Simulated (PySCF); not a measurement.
**Two-component Hartree-Fock for Db(101+) (dubnium, charge +101)**

Start: [He] 2s2. Calculated with PySCF 2.14 in an even-tempered Gaussian basis (16 s from 29 bohr⁻², ratio 2.6; 14 p from 38 bohr⁻², ratio 2.6; 7 d from 38 bohr⁻², ratio 2.8; 4 f from 720 bohr⁻², ratio 2.8): generalised Hartree-Fock with the X2C-1e Hamiltonian and a Gaussian nucleus; spin-orbit coupling (SO) screened by Boettger's factors.

```json
{"spinor shell": "1s1/2", "electrons": "2", "ε, screened SO (eV)": "-177541.2", "weight of nominal j (screened SO)": "1.000", "rms radius, screened SO (bohr)": "0.0122"}
{"spinor shell": "2s1/2", "electrons": "2", "ε, screened SO (eV)": "-45526.3", "weight of nominal j (screened SO)": "1.000", "rms radius, screened SO (bohr)": "0.0483"}
```

```csv
quantity,screened SO
E (hartree),-16634.95716
M_J,0
⟨J²⟩,0.000
⟨L²⟩,0.000
⟨S²⟩,0.000
```

Breit and QED terms are absent; they matter most for the inner s and p1/2 levels.

Densities and radii are taken from the X2C orbitals without a picture-change correction, which distorts them close to the nucleus.
